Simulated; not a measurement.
Relaxations of different proposals for one formula. Cl5Si2, drawn as Cl[Si](Cl)[Si](Cl)(Cl)Cl. Multiplicity 2 throughout.

Start A:

```xyz
7

Cl    -2.2254     1.7987     0.0000
Si    -1.1869     0.0000     0.0000
Cl    -2.2254    -1.7987     0.0000
Si     0.8901     0.0000     0.0000
Cl     2.9672     0.0000     0.0000
Cl     0.8901    -2.0770     0.0000
Cl     0.8901     2.0770     0.0000
```
Charge 0, spin multiplicity 2.

Method: PBE0/def2-TZVP, unrestricted.

```csv
,start,first stationary point,final structure,point group; torsions Cl1-Si2-Si4-Cl5 (°),ΔE (kcal/mol)
A,flat 2D drawing taken as the geometry,"saddle of order 2 (C2v; mode on Si/Cl; against the end: Si–Si 2.26 against 2.35 Å; Cl–Si 2.02/2.07/2.12 against 2.04/2.05 Å; sorted bond angles differing by up to 67°, perhaps another electronic state)",same bonds,Cs; -60,0.0
B,torsions set: Cl1-Si2-Si4-Cl5 = 180 deg,minimum,same bonds,Cs; -179,0.0
C,torsions set: Cl1-Si2-Si4-Cl5 = 60 deg,minimum,same bonds,Cs; 60,0.0
D,torsions set: Cl1-Si2-Si4-Cl5 = 90 deg,minimum,same bonds,Cs; 60,0.0
E,reference geometry (rough xTB geometry),minimum,same bonds,Cs; 60,0.0
```

A symmetric start tends to keep its symmetry and may stop on a saddle point; such points were followed down their imaginary modes. ΔE is the electronic energy of the final structure above the lowest one found. Bonds are judged by distance (1.2 times the sum of covalent radii, 1.32 for bridging hydrogen, 1.5 where pieces are held stiffly; atoms across a flat four-ring of two O, N, S or halogen bridges, and doubly bridged s-block atoms, are not joined). These are local relaxations, not a global search.
